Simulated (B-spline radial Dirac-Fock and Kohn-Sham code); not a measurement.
Cross section and asymmetry of the 5p3/2 subshell of At⁴⁺

System: At⁴⁺ in the configuration [Xe] 4f14 5d10 6s2 6p1. The computed 5p3/2 threshold is 168.9 eV; without correlation, outer thresholds are uncertain by 1 to 2 eV. With an open shell the threshold is an average over the terms of the final ion.

Input file task.json (cfg lists n, l and occupation; rrms is the nuclear radius in fm):

```json
{"items": [{
  "Z": 85,
  "q": 4,
  "cfg": [[1, 0, 2], [2, 0, 2], [2, 1, 6], [3, 0, 2], [3, 1, 6], [3, 2, 10], [4, 0, 2], [4, 1, 6], [4, 2, 10], [4, 3, 14], [5, 0, 2], [5, 1, 6], [5, 2, 10], [6, 0, 2], [6, 1, 1]],
  "A": 210,
  "rrms": 5.5391,
  "do": ["binding", "quiet", "photo", "scan"],
  "hv": [33.2, 44.5, 47.8, 50.1, 50.3, 74.5, 115.0, 157.0, 192.0, 251.0, 419.0, 558.0, 3090.0, 5190.0, 7180.0, 11600.0, 16300.0, 23300.0, 28100.0, 28600.0, 38100.0, 46700.0, 127000.0, 154000.0]
}]}
```

Launch: `python xray_run.py task.json out`

The computed values come from a radial atomic solver: a relativistic central-field model (Hartree-Slater potential of the initial state, Latter tail, multipole expansion of the photon field, Dirac-Fock thresholds). Interchannel coupling and autoionising resonances are not included, so magnitudes near threshold are approximate.

Problem. How do σ and β run from threshold to 400 eV kinetic energy?

Solution. The cross section shows no minimum in this range. It is largest at the lowest energy, 0.369 Mb. β ranges from -0.42 (at 53.5 eV) to 0.76.

```tsv
kinetic energy (eV)	σ (Mb)	β
1.5	0.369	0.05
1.9	0.367	0.04
2.3	0.365	0.03
2.9	0.363	0.01
3.7	0.360	0.00
4.6	0.356	-0.02
5.7	0.351	-0.05
7.2	0.346	-0.08
9.0	0.339	-0.11
11.2	0.331	-0.15
14.0	0.320	-0.20
17.5	0.310	-0.23
21.9	0.301	-0.27
27.4	0.287	-0.33
34.2	0.272	-0.37
42.8	0.256	-0.41
53.5	0.239	-0.42
66.9	0.221	-0.41
83.7	0.203	-0.36
104.7	0.186	-0.27
130.9	0.169	-0.13
163.6	0.152	0.03
204.6	0.135	0.20
255.8	0.118	0.39
319.9	0.101	0.58
400.0	0.0841	0.76
```

Run: 7.8 s of CPU time on 1 thread of Neoverse-V1 (shared host), peak memory 0.46 GiB.
